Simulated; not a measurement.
`C[O][GeH]([OH])[F]` → `C[O][Ge][F]` + H₂O  (germylene formation by 1,1-elimination)

Computed with an electronic-structure code on PBE0-D4/def2-TZVP structures; ΔE is electronic, products minus reactants. CCSD(T)/CBS adds triple-zeta CCSD(T) − MP2 to the extrapolated MP2 energy (def2 sets, frozen cores). This one scheme is used for every species. Functionals use def2-TZVPP. B3LYP here is the variant with VWN-RPA as its local correlation; programs differ in this. For Ge outer-core shells are correlated without core-valence functions, which leaves a few kJ/mol of doubt a bond. Scalar relativity is left out up to krypton. One conformer a species, not always the lowest.

**Question.** Is it downhill or uphill in electronic energy at CCSD(T)/CBS, and by how much? (Best estimate.)

**Answer.** The calculation gave: Uphill: ΔE = +72.6 kJ/mol.

**Question.** What do these levels give: PBE0-D4, ωB97X-V, ωB97M-V, PBE, r2SCAN, PBE0, B3LYP, CCSD/def2-TZVPP, HF/def2-QZVPP, HF/CBS(def2), MP2/CBS(def2), CCSD/CBS(def2)? (Estimate.)

**Answer.** The calculation gave: PBE0-D4 76.0, ωB97X-V 85.9, ωB97M-V 67.5, PBE 48.5, r2SCAN 81.2, PBE0 71.5, B3LYP 45.8, CCSD/def2-TZVPP 91.5, HF/def2-QZVPP 91.9, HF/CBS(def2) 91.8, MP2/CBS(def2) 79.3, CCSD/CBS(def2) 73.7 kJ/mol.

Largest T1 diagnostic among the species: 0.015.

From PBE to PBE0 (25 % exact exchange), in def2-TZVPP and without D4, ΔE moves by +22.9 kJ/mol. The D4 term adds +8.2 kJ/mol with B3LYP and +4.5 kJ/mol with PBE0; it sums over pairs of atoms, weighted by their polarisabilities, and B3LYP, whose exchange is more repulsive, gets the larger term.

Wall-clock times of runs on species here (3 to 10 atoms): CCSD(T)/def2-QZVPP single point, 1.4 s; wB97X-V/def2-TZVPP single point (3 runs), 0.5 to 9.5 s each; wB97M-V/def2-TZVPP single point (3 runs), 0.55 to 14 s each; PBE0-D4/def2-TZVP vibrational analysis (2 runs), 0.8 to 89 s each. They ran on 2 threads of AMD EPYC 7R13 (where recorded). Some hosts were shared, and the program was a development build.
